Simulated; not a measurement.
Species: the silicon ion Si4+. Configuration: [Ne].

All-electron calculation, scalar-relativistic Kohn-Sham, PBE, spin-polarised, spherical densities, finite nucleus; Fermi nuclear charge, rms radius 3.1224 fm. Program: a radial shooting solver on a logarithmic mesh with Libxc functionals.

Energy parts (hartree):
| part | energy |
|---|---|
| total | -286.05673 |
| kinetic | 286.84382 |
| electron-nucleus | -662.93008 |
| Hartree | 109.50737 |
| exchange-correlation | -19.47783 |

Orbitals (lengths in bohr, moments of r in powers of bohr; <r^-3> diverges for s and p1/2; r(max) is where P^2 peaks; r(90%) holds 90 % of the orbital's charge):
| orbital | occ. | eigenvalue (hartree) | <r^-3> | r(max) | <r^2> | r(90%) |
|---|---|---|---|---|---|---|
| 1s | 2 | -67.65744 | - | 0.07260 | 0.01667 | 0.199 |
| 2s | 2 | -7.06975 | - | 0.4534 | 0.3797 | 0.888 |
| 2p | 6 | -5.45923 | 49.08 | 0.3862 | 0.3543 | 0.890 |
| 3s | 0 | -1.84896 | - | 1.543 | 3.389 | 2.54 |

The highest occupied level is 2p at -148.55 eV. Summed over all electrons, <r^2> = 2.919 bohr^2, which gives a Langevin (diamagnetic) susceptibility term of -2.31 x 10^-6 cm^3/mol.

The run behind this took 0.08 s (wall time) on one thread of Arm Neoverse V2. The host was shared, so the time is rough.
